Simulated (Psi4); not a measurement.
H6Al2O4, singlet, at the geometry of the source list.

The Psi4 input:
```
memory 2 GB

molecule {
0 1
Al    1.26630000   -0.06190000   -0.02220000
Al   -1.27150000    0.06080000    0.02700000
H    -0.05730000    1.22750000    0.02390000
O     2.01580000   -0.00290000    1.43080000
H     2.37770000    0.03930000    2.30090000
O     1.95360000    0.01740000   -1.50510000
H     2.25900000    0.03590000   -2.39800000
H     0.05300000   -1.22380000   -0.00660000
O    -1.97770000   -0.03540000    1.49980000
H    -2.26760000   -0.07650000    2.39730000
O    -2.01000000    0.01600000   -1.43230000
H    -2.34130000    0.00360000   -2.31550000
}

set {
  basis sto-3g
}

energy('cam-b3lyp')
print_variables()
```

Q: What nuclear repulsion energy does CAM-B3LYP/STO-3G (Psi4) give?

A: 361.3286 Eh

Q: Estimate the total energy that CAM-B3LYP/STO-3G returns for this input.

A: -779.1106 Eh

Q: Roughly what does it cost on one core?

A: very roughly 11 core-seconds.
